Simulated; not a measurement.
Compare A (`NC1=C[SiH2]C1`) with its isomer B (`C#CN(C)[SiH3]`).

Calculated with an electronic-structure code (gas phase, PBE0-D4/def2-TZVP geometries, no zero-point term in ΔE). CCSD(T)/CBS is the MP2 limit (def2-TZVPP, def2-QZVPP) plus CCSD(T) − MP2 in def2-TZVPP, frozen cores. Functionals use def2-TZVPP. B3LYP here is the variant with VWN-RPA as its local correlation; programs differ in this. One conformer a species, not always the lowest.

**Question.** Which is lower in electronic energy at CCSD(T)/CBS, and by how much? (An estimate is asked.)

**Answer.** The calculation gave: A, by 26.8 kcal/mol.

**Question.** Give E(B) − E(A) in kcal/mol with B2PLYP, PBE0-D4, PBE-D4, r2SCAN-D4, B3LYP, CCSD(T)/def2-TZVPP, MP2/def2-TZVPP. (An estimate is asked.)

**Answer.** The program gave: B2PLYP 24.2, PBE0-D4 33.1, PBE-D4 31.8, r2SCAN-D4 30.7, B3LYP 24.1, CCSD(T)/def2-TZVPP 25.9, MP2/def2-TZVPP 26.3. None reverses the order clearly.

**Question.** Does the order hold for the free energy at 298.15 K (harmonic terms from PBE0-D4)? (Estimate.)

**Answer.** The program gave: Yes: G(B) − G(A) = +22.0 kcal/mol, for one conformer each.

Largest T1 diagnostic: 0.012.

Leaving LDA and LC-ωPBE aside and taking each functional with its dispersion term where it has one, the values, not all of them listed here, spread over 10.8 kcal/mol, from BLYP-D4 to HSE06-D4. LDA lies +5.1 kcal/mol from PBE without D4. At CCSD(T), def2-SVP lies −2.9 kcal/mol from the extrapolated value and def2-TZVPP −0.8 kcal/mol.

Wall times of runs on species here (12 atoms): BLYP-D4/def2-TZVPP single point (2 runs), 2.2 to 2.6 s each; PBE0-D4/def2-TZVPP single point (2 runs), 2.8 to 3.6 s each; MP2/def2-QZVPP single point (2 runs), 18 to 26 s each; PBE0-D4/def2-TZVP vibrational analysis (2 runs), 2.2 to 2.8 min each. They ran on 4 threads of AMD EPYC 7R13 or Arm Neoverse V2. The hosts were shared, and the program was a development build.
